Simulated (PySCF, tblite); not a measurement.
Isomers of [C7H10O]+ (charge +1 and doublet state), one GFN2-xTB conformer each. Single-point energies are computed at B3LYP/pcH-1 (PySCF, gas phase, no added dispersion term), electronic only. GFN2-xTB treats the open shell by occupation alone, and not every SCF solution was tested for stability.

Question: Rank them by B3LYP/pcH-1 energy, lowest first (kcal/mol).
A. `[CH3:1][C+:2]1[CH:3][CH2:4][CH2:5][CH2:6][C:7]1=[O:8]` (charge +1 and doublet state) with C1–C2–C3–C4 167°, C2–C3–C4–C5 20°, C3–C4–C5–C6 -46°, C4–C5–C6–C7 65°
B. `[CH2+:1][CH:2][C@H:3]([CH3:4])/[CH:5]=[CH:6]\[CH:7]=[O:8]` (charge +1 and doublet state) with H–C1–C2–C3 -177° and 2°, C1–C2–C3–C4 162°, C2–C3–C5–C6 -120°, C5–C6–C7–O8 178°
C. `[CH2:1]=[CH:2][C@:3]1([CH:4][CH2+:5])[CH2:6][CH2:7][O:8]1` (charge +1 and doublet state) with C1–C2–C3–C4 -100°, C2–C3–C4–C5 101°, C3–C4–C5–H -6° and 170°
D. `[CH2:1]=[C:2]1[C:3]([CH2+:4])[CH2:5][C@H:6]1[CH2:7][OH:8]` (charge +1 and doublet state) with C2–C3–C4–H 1° and -175°, C5–C6–C7–O8 171°, C6–C7–O8–H 74°

Answer: A (0.0), D (32.0), B (35.0), C (49.7).

As drawn, the highest has a four-membered ring, which the lowest lacks. Neighbours under 5.0 kcal/mol apart (C=C1[C]([CH2+])C[C@H]1CO and [CH2+][CH][C@H](C)/C=C\C=O) can change places with a better method, another conformer or zero-point energy. GFN2-xTB itself gives, in the same order: 0.0, 34.2, 47.4, 44.8. Both levels put the same isomer lowest; measured from each level's own lowest isomer, the values differ by up to 12.4 kcal/mol ([CH2+][CH][C@H](C)/C=C\C=O: 47.4 against 35.0).

Question: What happens when harmonic zero-point energies from GFN2-xTB frequencies are added?

Answer: 
```tsv
SMILES	ZPE (kcal/mol)	electronic (kcal/mol)	with ZPE (kcal/mol)
C[C+]1[CH]CCCC1=O	93.0	0.0	0.0
C=C1[C]([CH2+])C[C@H]1CO	91.2	32.0	30.2
[CH2+][CH][C@H](C)/C=C\C=O	89.7	35.0	31.7
C=C[C@]1([CH][CH2+])CCO1	91.0	49.7	47.7
```

The zero-point energies span 3.3 kcal/mol. The order is unchanged.

Wall times with 18 atoms in the input: PySCF (4 runs), 72 s to 2.4 min each. They ran on one thread of various AMD EPYC and Arm Neoverse processors. The times give a sense of scale. The hosts were shared with other jobs, which can slow a run.
